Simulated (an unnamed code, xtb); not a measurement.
One start, two levels: [H9Si4]+ (intended: bonds 9 H–Si, 3 Si–Si), bond Si4-H11 stretched by 1.4 A.

```xyz
13

Si    -1.2405     2.6047    -1.4902
Si    -1.0605     0.4249    -0.6212
Si     1.0733    -0.4103     0.0457
Si     0.9576    -2.3338     1.3850
H     -0.1732     3.2656    -2.2518
H     -2.2503     3.6813    -1.4619
H     -2.0754     0.5315     0.4516
H     -1.7616    -0.2817    -1.7138
H      1.7734    -0.5142    -1.2457
H      1.6599     0.7959     0.6587
H      1.6744    -1.6065     4.0563
H     -0.4320    -2.8036     1.3388
H      1.8545    -3.3535     0.8492
```
Charge +1, spin multiplicity 1.

With GFN2-xTB in xtb the first stationary point (minimum) lies 72.9 kcal/mol below the start; the intended bonds are there; point group Cs.

Task: What does B3LYP (VWN5)/def2-TZVP, restricted in the unnamed code give from the same start?

Result: A different structure: the first stationary point (minimum) lies 106.9 kcal/mol below the start; it rearranges (formed Si1–H10); point group C1.
Distances (Å): Si1–Si2 2.329, Si1–H5 1.473, Si1–H6 1.473, Si1–H10 1.673, Si2–Si3 2.348, Si2–H7 1.471, Si2–H8 1.471, Si3–Si4 2.377, Si3–H9 1.480, Si3–H10 1.686, Si4–H11 1.476, Si4–H12 1.476, Si4–H13 1.474; angles (°): Si2–Si1–H5 121.4, Si2–Si1–H6 120.3, Si2–Si1–H10 90.9, H5–Si1–H6 116.3, H5–Si1–H10 97.4, H6–Si1–H10 95.5, Si1–Si2–Si3 71.0, Si1–Si2–H7 113.8, Si1–Si2–H8 115.2, Si3–Si2–H7 115.4, Si3–Si2–H8 115.1, H7–Si2–H8 117.7, Si2–Si3–Si4 126.9, Si2–Si3–H9 111.4 (the first ones only).  Bonds are judged by distance (1.2 times the sum of covalent radii, 1.32 for bridging hydrogen, 1.5 where pieces are held stiffly; atoms across a flat four-ring of two O, N, S or halogen bridges, and doubly bridged s-block atoms, are not joined).
